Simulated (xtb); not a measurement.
xtb was given this input:
```
$ xtb mol.xyz --gfn 1 --chrg -1 --json

# file mol.xyz
9

C      0.01838829     1.09261235     0.31793151
C      0.04322136    -1.09887314     0.29296768
C      0.86364242     0.01454600    -0.41782223
C     -0.64697488    -0.00242694    -0.43053395
H     -0.11541859     1.12684033     1.41520083
H     -0.00676947     2.10157076    -0.11435886
H     -0.08949244    -1.16110732     1.38913817
H      0.04081885    -2.09803459    -0.16219775
H     -1.49880154    -0.00441880    -1.10304047
```

Q: What does this run give for the total energy, HOMO-LUMO gap, partial charges in atom order?

A: 
```json
{
  "total_energy": "-11.2046 Eh",
  "HOMO-LUMO gap": "5.83 eV",
  "partial_charges_in_atom_order": "C1 -0.05, C2 -0.05, C3 -0.50, C4 -0.05, H5 -0.07, H6 -0.07, H7 -0.07, H8 -0.07, H9 -0.07"
}
```
